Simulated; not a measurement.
All-electron atom: the aluminium ion Al3+ in [He] 2s2 2p5.5 3p0.5 (fractional occupations, a model configuration). All-electron calculation, Dirac Kohn-Sham, BLYP, spin-unpolarised, spherical densities, finite nucleus; open shells fill j = l - 1/2 first; Fermi nuclear charge, rms radius 3.061 fm. Program: a radial shooting solver on a logarithmic mesh with Libxc functionals.

Radial electron density D(r) = 4 pi r^2 rho(r):

r (bohr),D(r) (e/bohr)
0.008923,1.139
0.01134,1.724
0.01442,2.567
0.01833,3.739
0.0233,5.300
0.02939,7.185
0.03736,9.433
0.0475,11.73
0.06038,13.62
0.07676,14.55
0.09758,14.08
0.124,12.29
0.1577,9.995
0.2005,8.522
0.2548,8.837
0.324,10.58
0.4118,12.07
0.5236,11.56
0.6656,8.768
0.8461,5.074
1.076,2.194
1.356,0.8117
1.724,0.3770
2.192,0.2637
2.787,0.1557
3.543,0.05668
4.504,0.01082
5.725,0.0009240

D(r) has 2 maxima, at r = 0.0805, 0.443 bohr, and minima at 0.217 bohr, inside which lie 2.21 electrons.

Time and hardware: the calculation behind this took 0.05 s (wall time) on one thread (processor not recorded).
